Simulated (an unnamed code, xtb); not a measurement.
PBE against PBE0 for [GaH2F2]−, multiplicity 1. Each level is taken at its own relaxed geometries (xtb for GFN2-xTB; the unnamed code for the rest; where no basis is named, def2-TZVPD; correlated levels with the program's default frozen cores; DFT functionals carry a dispersion term only where D3 is named).

The structure compared is the lowest at PBE0 among those that both levels reach and that pass the checks made (modes over 15 cm⁻¹, clear bonding, no singlet with degenerate open orbitals and, where defined, T1 under 0.022 for singlets or 0.03 for open shells and <S²> within 0.1 of the pure value). Its geometry at PBE0:

```xyz
5

Ga     0.0845     0.0845     0.0000
H      1.2838     0.0393    -1.0649
H      0.0393     1.2838     1.0649
F     -1.4956     0.0880    -0.9254
F      0.0880    -1.4956     0.9254
```
Charge -1, spin multiplicity 1.

```
quantity                                                                                                                             GFN2-xTB    PBE   PBE0    MP2  PBE − PBE0
-----------------------------------------------------------------------------------------------------------------------------------  --------  -----  -----  -----  ----------
C2v saddle (four-coordinate with largest angles of 173° and 173°, trans F/H, F/H; mode on H atoms) above the C2v minimum (kcal/mol)         -   38.0   40.8      -        -2.8
mean F–Ga bond (Å)                                                                                                                      1.795  1.858  1.831  1.834      +0.027
mean Ga–H bond (Å)                                                                                                                      1.555  1.611  1.604  1.595      +0.007
highest mode (cm⁻¹)                                                                                                                      1673   1773   1832   1888         -59
harmonic zero-point energy (kcal/mol)                                                                                                    9.24  10.13  10.55  10.84       -0.42
```

A dash: that level gave no like point that passes the checks.

Energy differences are electronic, without zero-point terms. The ab initio and DFT runs are restricted. MP2 started from a stationary point reached with PBE0/def2-TZVPD. Only some starts were tried; other isomers or loose complexes may lie lower. Modes are matched by rank, not by symmetry. 

PBE0 is itself an approximate functional, so these are differences between two approximations. Differences are taken before rounding.
Bonds are judged by distance (1.2 times the sum of covalent radii, 1.32 for bridging hydrogen, 1.5 where pieces are held stiffly; atoms across a flat four-ring of two O, N, S or halogen bridges, and doubly bridged s-block atoms, are not joined).
